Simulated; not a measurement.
Trial structure: Tetraantimony, multiplicity 3.

```xyz
4

Sb     1.5983    -0.1458    -0.4822
Sb    -0.9098    -1.3045    -0.7130
Sb    -0.1310    -0.0948     1.7127
Sb    -0.5575     1.5451    -0.5175
```
Charge 0, spin multiplicity 3.

Calculation: PBE0/def2-TZVP with def2 ECPs, unrestricted.

After 7 energy evaluations the energy has fallen by 32.7 kcal/mol and it rearranges, SMILES [Sb]1[Sb]2[Sb][Sb]12. Against the intended bonding: No longer counted as bonds: Sb2–Sb4 (2.88 → 3.80 Å). The end point (C2v): minimum.

Final geometry:
```xyz
4

Sb     1.4694    -0.1309    -0.6442
Sb    -0.7947    -1.7824    -0.5908
Sb    -0.3247    -0.0665     1.5752
Sb    -0.3499     1.9798    -0.3402
```

At this level the state lies 32.5 kcal/mol above the end found at multiplicity 1. At the end point <S²> = 2.02. Spin–orbit coupling is left out, which matters for heavy atoms. Bonds are judged by distance (1.2 times the sum of covalent radii, 1.32 for bridging hydrogen, 1.5 where pieces are held stiffly; atoms across a flat four-ring of two O, N, S or halogen bridges, and doubly bridged s-block atoms, are not joined).
